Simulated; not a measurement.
Ionisation ladder of gadolinium, from Gd I to Gd XXII. Each ion is in the ground configuration listed by NIST, and IE = E(next ion) - E(this ion). Calculated with a radial shooting solver on a logarithmic mesh with Libxc functionals: Dirac Kohn-Sham, PBE, spin-unpolarised, spherical densities, point nucleus; open shells are shared between the two j in proportion to 2j + 1.

species,configuration,E (hartree),"IE, Delta-SCF (eV)",-e(HOMO) (eV),HOMO,"IE, NIST (eV)",kind,error (eV)
Gd I,[Xe] 4f7 5d1 6s2,-11280.0946,6.646,2.428,5d5/2,6.150,exp.,+0.496
Gd II,[Xe] 4f7 5d1 6s1,-11279.8504,12.099,8.276,5d5/2,12.08,semi-emp.,+0.023
Gd III,[Xe] 4f7 5d1,-11279.4058,19.824,15.025,5d5/2,20.54,semi-emp.,-0.716
Gd IV,[Xe] 4f7,-11278.6773,43.387,33.323,4f7/2,44.4,semi-emp.,-1.053
Gd V,[Xe] 4f6,-11277.0828,74.563,53.175,4f7/2,-,,-
Gd VI,[Kr] 4d10 4f6 5s2 5p5,-11274.3427,89.423,69.499,4f7/2,89,theory,+0.423
Gd VII,[Kr] 4d10 4f6 5s2 5p4,-11271.0564,104.76,86.552,4f7/2,106,theory,-1.2
Gd VIII,[Kr] 4d10 4f6 5s2 5p3,-11267.2065,120.53,104.29,4f7/2,123,theory,-2.5
Gd IX,[Kr] 4d10 4f6 5s2 5p2,-11262.7769,135.92,122.66,4f7/2,144,theory,-8.1
Gd X,[Kr] 4d10 4f5 5s2 5p2,-11257.7820,156.12,145.45,5p3/2,165,theory,-8.9
Gd XI,[Kr] 4d10 4f5 5s2 5p1,-11252.0445,173.20,162.26,5p3/2,183,theory,-9.8
Gd XII,[Kr] 4d10 4f5 5s2,-11245.6794,203.94,188.96,4f7/2,213,theory,-9.1
Gd XIII,[Kr] 4d10 4f4 5s2,-11238.1846,256.01,218.31,4f7/2,246,theory,+10.0
Gd XIV,[Kr] 4d10 4f5,-11228.7765,243.74,233.66,4f7/2,268,theory,-24.3
Gd XV,[Kr] 4d10 4f2 5s2,-11219.8192,286.82,279.96,5s1/2,288,theory,-1.2
Gd XVI,[Kr] 4d10 4f3,-11209.2787,314.15,296.90,4f7/2,319,theory,-4.8
Gd XVII,[Kr] 4d10 4f2,-11197.7339,348.53,330.59,4f7/2,352,theory,-3.5
Gd XVIII,[Kr] 4d10 4f1,-11184.9256,384.20,365.60,4f7/2,384,theory,-0.2
Gd XIX,[Kr] 4d10,-11170.8065,568.69,547.13,4d5/2,565,theory,+3.7
Gd XX,[Kr] 4d9,-11149.9077,606.72,584.75,4d5/2,601,theory,+5.7
Gd XXI,[Kr] 4d8,-11127.6110,645.42,623.04,4d5/2,639,theory,+6.4
Gd XXII,[Kr] 4d7,-11103.8925,684.75,661.98,4d5/2,680,theory,+4.8

Reference values: NIST Atomic Spectra Database (exp. = measured, semi-emp. = semi-empirical, theory = theoretical value adopted there). Errors are taken from the NIST values before rounding. The ionisation energy per charge of the ion left behind rises most, in proportion, at Gd IV ([Xe] 4f7), from 6.608 to 10.847 eV. Against the entries that are not theoretical the mean signed error is +0.6 % and the largest +8.1 %. Spin polarisation and multiplet splitting are left out, so open shells lie too high by an amount that depends on their filling. Sharing an open shell by 2j + 1 raises it above the true ground level by a part of the spin-orbit splitting, which enters the differences from NIST. Where the value falls from one ion to the next, the NIST configurations are not the lowest of this model.

Beside tabulated values, note that spin-unpolarised runs miss the spin-polarisation part of the exchange energy of open shells. No tabulated value is given for the 4+ ions of Nd, Pm and Eu to Yb, where it belongs to another shell than the one emptied here.

Cost: 23 timed runs behind this took 0.12 to 0.24 s of wall time each (median 0.16 s), on one thread (processor not recorded).
